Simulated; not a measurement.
`C[Si]1(Cl)[SiH2][SiH2]1`, charge 0, multiplicity 1.

(1) Give a relaxed structure at PBE0-D4/def2-TZVP. (Best estimate.)

## Answers

(1) The calculation gave: 
Z-matrix (Å, degrees):
```
C
Si 1 1.863
H 1 1.093 2 109.6
H 1 1.092 2 110.4 3 119.7
H 1 1.092 2 110.4 3 -119.7
Cl 2 2.064 1 111.1 3 179.9
Si 2 2.325 1 121.5 3 36.3
Si 2 2.325 1 122.0 3 -36.7
H 7 1.484 2 120.1 1 142.0
H 7 1.487 2 118.8 1 -3.7
H 8 1.486 2 120.1 1 2.6
H 8 1.484 2 118.7 1 -143.1
```
Point group Cs.
This is one stationary point; other conformers may exist.

Wall-clock time of a run on this molecule (12 atoms): PBE0-D4/def2-TZVP relaxation, 12 s. It ran on 4 threads of AMD EPYC 9R45. The host was shared, and the program was a development build.
